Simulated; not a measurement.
Species: Pu. Configuration: [Rn] 5f5 7s1 7p2 (not the ground configuration).

Method: Dirac Kohn-Sham, PBE, spin-unpolarised, spherical densities, finite nucleus; open shells fill j = l - 1/2 first; Fermi nuclear charge, rms radius 5.8948 fm; computed with a radial shooting solver on a logarithmic mesh with Libxc functionals.

Energy parts (hartree):
| part | energy |
|---|---|
| total | -29669.5630 |
| kinetic | 36706.3626 |
| electron-nucleus | -76897.2411 |
| Hartree | 11019.1257 |
| exchange-correlation | -497.8102 |

Orbitals (lengths in bohr, moments of r in powers of bohr; <r^-3> diverges for s and p1/2; r(max) is where P^2 peaks; r(90%) holds 90 % of the orbital's charge):
| orbital | occ. | eigenvalue (hartree) | <r^-3> | r(90%) | r(max) | <r^4> |
|---|---|---|---|---|---|---|
| 1s1/2 | 2 | -4478.835 | - | 0.0246 | 0.007818 | 1.750e-07 |
| 2s1/2 | 2 | -843.5563 | - | 0.0867 | 0.04700 | 0.00002348 |
| 2p1/2 | 2 | -815.0107 | - | 0.0749 | 0.03331 | 0.00001330 |
| 2p3/2 | 4 | -658.4308 | 38220 | 0.0888 | 0.04250 | 0.00002605 |
| 3s1/2 | 2 | -214.5635 | - | 0.211 | 0.1328 | 0.0008337 |
| 3p1/2 | 2 | -201.3431 | - | 0.202 | 0.1227 | 0.0007028 |
| 3p3/2 | 4 | -165.0631 | 9569 | 0.229 | 0.1409 | 0.001146 |
| 3d3/2 | 4 | -143.9141 | 1707 | 0.204 | 0.1082 | 0.0007212 |
| 3d5/2 | 6 | -136.6395 | 1297 | 0.211 | 0.1130 | 0.0008286 |
| 4s1/2 | 2 | -55.48962 | - | 0.443 | 0.2951 | 0.01673 |
| 4p1/2 | 2 | -49.44782 | - | 0.445 | 0.2907 | 0.01691 |
| 4p3/2 | 4 | -39.88640 | 2555 | 0.497 | 0.3258 | 0.02630 |
| 4d3/2 | 4 | -30.21524 | 429.5 | 0.503 | 0.3132 | 0.02725 |
| 4d5/2 | 6 | -28.46805 | 317.3 | 0.518 | 0.3232 | 0.03075 |
| 4f5/2 | 6 | -15.74594 | 79.39 | 0.523 | 0.2735 | 0.03158 |
| 4f7/2 | 8 | -15.28211 | 74.09 | 0.530 | 0.2779 | 0.03347 |
| 5s1/2 | 2 | -12.56692 | - | 0.903 | 0.6099 | 0.2943 |
| 5p1/2 | 2 | -10.17527 | - | 0.945 | 0.6259 | 0.3495 |
| 5p3/2 | 4 | -7.85361 | 617.7 | 1.06 | 0.6979 | 0.5488 |
| 5d3/2 | 4 | -4.33293 | 86.69 | 1.20 | 0.7500 | 0.9099 |
| 5d5/2 | 6 | -3.98680 | 63.07 | 1.24 | 0.7734 | 1.041 |
| 5f5/2 | 5 | -0.30935 | 7.357 | 2.11 | 0.9749 | 10.06 |
| 5f7/2 | 0 | -0.26876 | 6.654 | 2.19 | 0.9944 | 11.83 |
| 6s1/2 | 2 | -2.00371 | - | 2.00 | 1.292 | 7.008 |
| 6p1/2 | 2 | -1.30185 | - | 2.25 | 1.405 | 11.26 |
| 6p3/2 | 4 | -0.91959 | 96.99 | 2.60 | 1.600 | 20.17 |
| 7s1/2 | 1 | -0.21710 | - | 5.45 | 3.265 | 380.2 |
| 7p1/2 | 2 | -0.10131 | - | 7.03 | 4.061 | 1053 |
| 7p3/2 | 0 | -0.07104 | 7.683 | 8.17 | 4.690 | 1921 |

The highest occupied level is 7p1/2 at -2.757 eV. The configuration is held as typed, so some empty levels lie below it. Summed over all electrons, <r^2> = 119.8 bohr^2, which gives a Langevin (diamagnetic) susceptibility term of -94.9 x 10^-6 cm^3/mol.

Cost: the calculation behind this took 0.24 s of wall time on one thread (processor not recorded).
